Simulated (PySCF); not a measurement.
A PySCF script (with the pyscf-properties extension) for the NMR shieldings of `[GaH2][O]BCC=C`, C3H8BGaO, on a GFN2-xTB geometry:

```python
import basis_set_exchange as bse
import numpy as np
from pyscf import gto, dft
from pyscf.prop import nmr

atoms = """
C    -2.412018   -0.842510    0.894850
C    -1.907809   -0.336485   -0.215632
C    -0.677227    0.505219   -0.288429
B     0.533047   -0.186430   -1.074478
O     1.794277    0.096273   -0.731021
Ga    3.341972    0.583418   -0.161269
H    -1.962446   -0.659273    1.857301
H    -3.294502   -1.459413    0.893659
H    -2.380447   -0.542682   -1.167345
H    -0.920140    1.424117   -0.832928
H    -0.363822    0.802471    0.716403
H     0.329583   -0.927947   -1.967589
H     3.924917   -0.220235    1.022872
H     3.993936    1.763005   -0.918660
"""
names = dict.fromkeys(["C", "B", "O", "Ga", "H"], "pcSseg-1")
basis = {el: gto.basis.parse(bse.get_basis(n, elements=[el], fmt="nwchem")) for el, n in names.items()}
mol = gto.M(atom=atoms, basis=basis, charge=0, verbose=0)
mf = dft.RKS(mol, xc="PBE0")
mf.grids.level = 2
mf.grids.alignment = dft.numint.BLKSIZE   # the property module wants whole blocks of grid points
mf.conv_tol = 1e-9
mf.kernel()

calc = nmr.RKS(mf)   # GIAO
C = mf.mo_coeff
Co = C[:, mf.mo_occ > 0]
resp = mf.gen_response(singlet=True, hermi=2)
def vind(x):   # induced exchange potential for any number of trial vectors
    d = np.einsum("pi,xij,qj->xpq", C, 2 * x.reshape(-1, C.shape[1], Co.shape[1]), Co, optimize=True)
    return np.einsum("xpq,pi,qj->xij", resp(d - d.transpose(0, 2, 1)), C, Co, optimize=True).ravel()
mo1, _ = nmr.rhf.solve_mo1(calc, with_cphf=vind)
sigma = calc.kernel(mo1)
for i, s in enumerate(sigma):   # ppm
    print("%2d %-2s %9.2f" % (i, mol.atom_pure_symbol(i), np.trace(s) / 3))
```

Problem. Give the expected output.

Solution. 
```
 0 C      68.47
 1 C      41.60
 2 C     145.05
 3 B      52.50
 4 O      65.36
 5 Ga   1355.65
 6 H      26.51
 7 H      26.58
 8 H      25.21
 9 H      29.65
10 H      29.98
11 H      26.00
12 H      26.01
13 H      26.05
```

These numbers come from an equivalent density-fitted implementation of the same equations, which agrees with the script to about 0.01 ppm for H and up to a few tenths of a ppm for heavy atoms, so last digits may differ.

Relativistic effects, spin–orbit coupling among them, are left out; they matter for Ga and for the light atoms bonded to it.

Size and cost of the density-fitted run: 166 basis functions, 29 s wall time on 1 thread of an Arm Neoverse V1, shared host; peak memory 0.77 GiB.
